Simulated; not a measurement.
Polarisabilities and homonuclear dispersion coefficients (atomic units). Calculated with a radial shooting solver on a logarithmic mesh with Libxc functionals: scalar-relativistic Kohn-Sham, LDA (Slater exchange, Perdew-Wang correlation), spin-unpolarised, spherical densities, finite nucleus; Fermi nuclear charge, rms radius of each element as measured or else 0.836 A^(1/3) + 0.57 fm. Response by self-consistent Sternheimer equations with the Hartree and adiabatic LDA kernel, the relativistic mass of each level held fixed and spin-orbit coupling left out. For heavy and open-shell atoms this level of theory can miss by tens of per cent. "Uncoupled" leaves out the induced potential. Quadrupole and octupole values are given only where no p, d or f shell is open.

species  configuration  alpha1 (bohr^3)  alpha1, uncoupled  alpha2 (bohr^5)  alpha3 (bohr^7)     C6      C8  recommended alpha1
Ti        [Ar] 3d2 4s2            93.53              180.7                -                -   1052       -           87 +/- 10
Nb        [Kr] 4d4 5s1            97.62              183.0                -                -   1103       -            98 +/- 8
Cu3+          [Ar] 3d8            1.694              2.086                -                -  3.961       -                   -
No       [Rn] 5f14 7s2            101.3              175.0             1920            39820   1337  124000           110 +/- 6
Ga3+         [Ar] 3d10            1.491              1.839            3.170            8.620  3.351   28.57                   -

Recommended values: Schwerdtfeger and Nagle, table of static dipole polarisabilities (2023 update), measured or computed.

Beside tabulated values, note that spin-unpolarised runs miss the spin-polarisation part of the exchange energy of open shells.

Run times: 5 timed runs behind this took 0.26 to 0.96 s of wall time each (median 0.36 s), on one thread (processor not recorded).
